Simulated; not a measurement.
Gas-phase electronic energies from the program, PBE0-D4/def2-TZVP geometries. CCSD(T)/CBS adds triple-zeta CCSD(T) − MP2 to the extrapolated MP2 energy (def2 sets, frozen cores). This one scheme is used for every species. DFT in def2-TZVPP. Scalar relativity is left out up to krypton. Each species was taken in one conformer, which may not be the lowest.

`[NH2][Zn][NH2]` + fluoromethane → `[NH2][Zn][CH2]F` + NH₃  (formal exchange of groups at a Zn–N bond)

`[NH2][Zn][NH2]`:

Cartesian coordinates in Å:
```
N 0.641 1.647 -0.411
Zn -0.005 -0.006 -0.051
N -0.668 -1.683 0.126
H 0.596 2.340 0.323
H 1.544 1.715 -0.857
H -1.637 -1.834 -0.113
H -0.471 -2.179 0.982
```

`CF`:

Z-matrix (Å, degrees):
```
C
F 1 1.376
H 1 1.092 2 109.1
H 1 1.092 2 109.1 3 -120.0
H 1 1.092 2 109.1 3 120.0
```

`[NH2][Zn][CH2]F`:

Cartesian coordinates in Å:
```
N 2.114 -0.311 0.254
Zn 0.324 -0.067 0.073
C -1.617 0.135 -0.015
F -1.985 0.825 -1.175
H 2.596 -0.931 -0.380
H 2.707 0.486 0.434
H -2.010 0.696 0.839
H -2.130 -0.832 -0.031
```

NH₃:

Cartesian coordinates in Å:
```
N 0.005 0.269 0.084
H 0.661 0.099 -0.668
H 0.244 -0.364 0.837
H -0.910 -0.004 -0.254
```

```
          species  LDA (SPW92) energy (Eh)
 `[NH2][Zn][NH2]`              -1887.56845
             `CF`               -138.77318
`[NH2][Zn][CH2]F`              -1970.22466
              NH₃                -56.10113
```

Q: Work out ΔE.

A: ΔE = (-1970.22466) + (-56.10113) − (-1887.56845) − (-138.77318) = 0.01584 Eh = +9.9 kcal/mol. CCSD(T)/CBS gives +11.8 kcal/mol.

Q: What do rigid-rotor, harmonic-oscillator terms from PBE0-D4/def2-TZVP frequencies (298.15 K, 1 bar) make of the CCSD(T)/CBS value? (An estimate is asked.)

A: the program gave: ΔZPE = -0.6 kcal/mol, ΔH = +11.7 kcal/mol, ΔS = 11 J/(mol·K), ΔG = +10.9 kcal/mol.

Largest T1 diagnostic among the species: 0.015.

At CCSD(T), def2-SVP lies −1.3 kcal/mol from the extrapolated value and def2-TZVPP +0.1 kcal/mol. From PBE to PBE0 (25 % exact exchange), in def2-TZVPP and without D4, ΔE moves by +0.9 kcal/mol. Leaving LDA and LC-ωPBE aside and taking each functional with its dispersion term where it has one, the values, not all of them listed here, spread over 2.7 kcal/mol, from revPBE-D4 to PBE-QIDH.

Wall-clock times of runs on species here (4 to 8 atoms): CCSD(T)/def2-SVP single point (2 runs), 0.25 to 0.51 s each on 2 threads; revPBE-D4/def2-TZVPP single point (4 runs), 0.55 to 2.1 s each on 2 to 4 threads; PBE-D4/def2-TZVPP single point (4 runs), 0.7 to 2.8 s each on 2 to 4 threads; LC-wPBE/def2-TZVPP single point (3 runs), 0.75 to 2.9 s each on 2 to 4 threads; PBE0-D4/def2-TZVP relaxation (4 runs), 2.4 s to 2.4 min each on 2 to 4 threads; PBE0-D4/def2-TZVP vibrational analysis (4 runs), 7.5 s to 2 min each on 2 to 4 threads. They ran on AMD EPYC 7R13 or Arm Neoverse V2 (where recorded). Some hosts were shared, so the times are rough. The program was a development build.
